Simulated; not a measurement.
Input (B3LYP-D3(BJ)/def2-TZVP):

Input:
```yaml
crystal:
  periodic: [false, false, false]
  atoms:
    - {symbol: Y, position_ang: [1.11933045, 0.33080184, 0.29187362]}
    - {symbol: Br, position_ang: [-0.71556861, 1.32572467, -1.27116199]}
    - {symbol: Br, position_ang: [-0.45282103, -1.61188680, 1.03631447]}
basis:
  gaussian:
    orbitals: def2-TZVP
hamiltonian:
  xc: b3lyp
  dispersion: d3bj
total_charge: 1
relax: {f_tol: 0.002, max_steps: 150}
```

Output:

```
Functional definition: B3LYP
integrals: 0.07 GiB planned
1193 factors; their error is unknown
mean field: 0.65 GiB planned
mean field evaluation 1: about -141126.9876 eV, gradient 4.3e1 eV
mean field evaluation 2: about -140858.5847 eV, gradient 3.1e2 eV
mean field evaluation 4: about -141133.1105 eV, gradient 1.1e1 eV
mean field evaluation 8: about -141134.2675 eV, gradient 4.4e-1 eV
mean field evaluation 16: about -141134.2677 eV, gradient 1.1e-5 eV
mean field -141134.26767066 eV, -5186.5886726541 hartree, gradient 1.1e-5 eV, S^2 0.000000; 0 other end points of the search recorded, 0 dependent functions left out
the calculation of the forces begins
reference -141134.26791612 eV, -5186.5886816748 hartree; 40, 40 occupied and 96, 96 virtual orbitals, 1193 factors
relax step   1: F+E_penalty+E_count = -141134.51711241 eV  Δ(F+E_penalty+E_count) = +0.000e0 eV  max|allowed force component| = 2.174e0 eV/Å  Δτ_max = 0.0000 Å  (31 SCF iters, accepted)
these checks for a lower state are left out or cut short: starts, cluster_reference, orbital_swaps, neighbouring_geometries, increment
integrals: 0.07 GiB planned
1193 factors; their error is unknown
mean field: 0.65 GiB planned
mean field -141134.50467462 eV, -5186.5973823890 hartree, gradient 1.5e-5 eV, S^2 0.000000; 0 other end points of the search recorded, 0 dependent functions left out
the calculation of the forces begins
reference -141134.50491763 eV, -5186.5973913196 hartree; 40, 40 occupied and 96, 96 virtual orbitals, 1193 factors
relax step   2: F+E_penalty+E_count = -141134.75173149 eV  Δ(F+E_penalty+E_count) = -2.346e-1 eV  max|allowed force component| = 8.134e-1 eV/Å  Δτ_max = 0.1947 Å  (36 SCF iters, accepted)
these checks for a lower state are left out or cut short: starts, cluster_reference, orbital_swaps, neighbouring_geometries, increment
integrals: 0.07 GiB planned
1193 factors; their error is unknown
mean field: 0.65 GiB planned
mean field evaluation 32: about -141134.5625 eV, gradient 1.0e-3 eV
mean field -141134.56245529 eV, -5186.5995057896 hartree, gradient 4.6e-6 eV, S^2 0.000000; 0 other end points of the search recorded, 0 dependent functions left out
the calculation of the forces begins
reference -141134.56269956 eV, -5186.5995147664 hartree; 40, 40 occupied and 96, 96 virtual orbitals, 1193 factors
relax step   3: F+E_penalty+E_count = -141134.80496175 eV  Δ(F+E_penalty+E_count) = -5.323e-2 eV  max|allowed force component| = 2.701e-1 eV/Å  Δτ_max = 0.0609 Å  (33 SCF iters, accepted)
these checks for a lower state are left out or cut short: starts, cluster_reference, orbital_swaps, neighbouring_geometries, increment
integrals: 0.07 GiB planned
1193 factors; their error is unknown
mean field: 0.64 GiB planned
mean field -141134.58738062 eV, -5186.6004217786 hartree, gradient 1.3e-5 eV, S^2 0.000000; 0 other end points of the search recorded, 0 dependent functions left out
the calculation of the forces begins
reference -141134.58762596 eV, -5186.6004307944 hartree; 40, 40 occupied and 96, 96 virtual orbitals, 1193 factors
relax step   4: F+E_penalty+E_count = -141134.82359970 eV  Δ(F+E_penalty+E_count) = -1.864e-2 eV  max|allowed force component| = 3.986e-2 eV/Å  Δτ_max = 0.0918 Å  (32 SCF iters, accepted)
these checks for a lower state are left out or cut short: starts, cluster_reference, orbital_swaps, neighbouring_geometries, increment
integrals: 0.07 GiB planned
1193 factors; their error is unknown
mean field: 0.64 GiB planned
mean field -141134.58804618 eV, -5186.6004462374 hartree, gradient 1.5e-5 eV, S^2 0.000000; 0 other end points of the search recorded, 0 dependent functions left out
the calculation of the forces begins
reference -141134.58829151 eV, -5186.6004552533 hartree; 40, 40 occupied and 96, 96 virtual orbitals, 1193 factors
relax step   5: F+E_penalty+E_count = -141134.82379577 eV  Δ(F+E_penalty+E_count) = -1.961e-4 eV  max|allowed force component| = 6.285e-3 eV/Å  Δτ_max = 0.0081 Å  (33 SCF iters, accepted)
these checks for a lower state are left out or cut short: starts, cluster_reference, orbital_swaps, neighbouring_geometries, increment
integrals: 0.07 GiB planned
1193 factors; their error is unknown
mean field: 0.65 GiB planned
mean field -141134.58812847 eV, -5186.6004492615 hartree, gradient 1.5e-5 eV, S^2 0.000000; 0 other end points of the search recorded, 0 dependent functions left out
the calculation of the forces begins
reference -141134.58837381 eV, -5186.6004582774 hartree; 40, 40 occupied and 96, 96 virtual orbitals, 1193 factors
relax step   6: F+E_penalty+E_count = -141134.82380035 eV  Δ(F+E_penalty+E_count) = -4.576e-6 eV  max|allowed force component| = 7.671e-5 eV/Å  Δτ_max = 0.0014 Å  (35 SCF iters, accepted)
integrals: 0.07 GiB planned
1193 factors; their error is unknown
mean field: 0.65 GiB planned
mean field evaluation 64: about -141134.5881 eV, gradient 9.7e-4 eV
mean field -141134.58812847 eV, -5186.6004492615 hartree, gradient 1.5e-5 eV, S^2 0.000000; 1 other end points of the search recorded, 0 dependent functions left out
the calculation of the forces begins
reference -141134.58837381 eV, -5186.6004582774 hartree; 40, 40 occupied and 96, 96 virtual orbitals, 1193 factors
Total energy: -141134.82404568 eV, -5186.6091190592 hartree
Atom 0 at     0.863836     0.259725     0.230490 Å, force    -0.000077    -0.000021    -0.000018 eV/Å
Atom 1 at    -0.602218     1.522195    -1.366882 Å, force     0.000038     0.000012     0.000008 eV/Å
Atom 2 at    -0.310677    -1.737280     1.193418 Å, force     0.000038     0.000010     0.000010 eV/Å
Dipole moment:     1.525332     0.424307     0.366489 e Å
```

The spin state was set by rule; other spins were not relaxed.
